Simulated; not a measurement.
Breaking the Sn1–O2 bond in SnO (multiplicity 1 held). Energies count from the point at 1.832 Å.


Restricted levels (R-, RO-) in cc, def2 and unpolarised 6-31G sets keep to the state of the molecule at rest. U- levels take the lowest unrestricted solution at each point, which mixes spins at long bonds. Curves can end on different states.

Frozen-core correlation. Filled d and f shells under p-block atoms count as core.

Run with Gaussian orbitals. Each number belongs to the level named beside it. In def2 rows elements past Kr take small-core potentials, without spin–orbit coupling.

### Question
One of these levels gives 219.05 kcal/mol for the energy at R = 7.327 Å. Which one is it?
A) U-MP2/def2-TZVPP
B) R-CCSDT(Q)/def2-TZVPP
C) R-SCS-MP2/def2-TZVPP
D) U-r2SCAN/def2-TZVPP

### Answer
C, R-SCS-MP2/def2-TZVPP. The others give 129.15 (U-r2SCAN/def2-TZVPP), 101.01 (U-MP2/def2-TZVPP), 190.88 (R-CCSDT(Q)/def2-TZVPP). At this distance both restricted values, R-SCS-MP2 and R-CCSDT(Q), lie far too high: that is a failure of these methods on a closed-shell reference, not the bond's true energy.

Doubts at one or more of the structures used: a spin-contaminated determinant (U-r2SCAN/def2-TZVPP, U-MP2/def2-TZVPP); a restricted determinant that unrestricted orbitals would lower (R-SCS-MP2/def2-TZVPP, R-CCSDT(Q)/def2-TZVPP).
